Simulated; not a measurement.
`[CH3][Ga]([F])[SH]` + HI → `[CH3][Ga]([F])[I]` + H₂S at 500 K and 1 bar (ligand exchange at a Ga–S bond).

Computed with an electronic-structure code on PBE0-D4/def2-TZVP structures; ΔE is electronic, products minus reactants. CCSD(T)/CBS is the MP2 limit (def2-TZVPP, def2-QZVPP) plus CCSD(T) − MP2 in def2-TZVPP, frozen cores. This one scheme is used for every species. Elements past krypton have def2 core potentials. For Ga, I outer-core shells are correlated without core-valence functions, which leaves a few kJ/mol of doubt a bond. Scalar relativity is left out up to krypton. One conformer a species, not always the lowest.

```
             species  CCSD(T)/CBS energy (Eh)  H − E (kJ/mol)  S (J/(mol·K))
`[CH3][Ga]([F])[SH]`              -2462.06172           167.7          416.6
                  HI               -298.03592            28.6          221.6
 `[CH3][Ga]([F])[I]`              -2361.14071           141.4          423.7
                 H₂S               -398.97279            57.0          224.0
```

H − E and S are ideal-gas, rigid-rotor, harmonic terms from PBE0-D4/def2-TZVP, for one conformer and one mirror image of each species. 1 Eh = 2625.50 kJ/mol, R = 8.31446 J/(mol·K).

Problem. By hand: ΔE, ΔH, ΔS and ΔG.

Solution. ΔE = (-2361.14071) + (-398.97279) − (-2462.06172) − (-298.03592) = -0.01586 Eh = -41.6 kJ/mol. Δ(H − E) = 141.4 + 57.0 − 167.7 − 28.6 = 2.1, so ΔH = -39.5 kJ/mol. ΔS = 423.7 + 224.0 − 416.6 − 221.6 = 9.5 J/(mol·K). ΔG = -39.5 − 500 × (9.5)/1000 = -44.2 kJ/mol.

Problem. By hand: the equilibrium constant, and the temperature at which ΔG would vanish if ΔH and ΔS stayed fixed.

Solution. log₁₀ K = −ΔG/(RT ln 10) = 4.6. ΔH and −TΔS have one sign here, so there is no such temperature.

The number of gas molecules stays the same, so ΔS is small and ΔH decides. A doubt of 5 kJ/mol in ΔE shifts log₁₀ K by 0.5 here. Other conformers and mirror images would add mixing entropy, several J/(mol·K) or more a flexible species. Modes under 60 cm⁻¹, often nearly free rotors, make the harmonic entropy too high. These are equilibria of isolated gas molecules and say nothing of rates. Largest T1 diagnostic: 0.013 (customary marks: 0.02 for closed shells, 0.045 for open ones).

ΔS is within the doubt of such terms, so its sign, and with it that verdict, could turn.

Wall times of runs on species here (2 to 8 atoms): PBE0-D4/def2-TZVPP single point (4 runs), 0.25 to 2.5 s each on 2 to 4 threads; CCSD(T)/def2-QZVPP single point (2 runs), 2.6 to 8 s each on 2 threads; PBE0-D4/def2-TZVP relaxation (4 runs), 0.6 to 90 s each on 2 to 4 threads; MP2/def2-QZVPP single point (2 runs), 12 to 14 s each on 4 threads; CCSD(T)/def2-TZVPP single point (4 runs), 0.3 to 89 s each on 2 to 4 threads; PBE0-D4/def2-TZVP vibrational analysis (4 runs), 2.9 to 93 s each on 2 to 4 threads. They ran on AMD EPYC 7B13 or Arm Neoverse V1 (where recorded). Some hosts were shared, so the times are rough. The program was a development build.
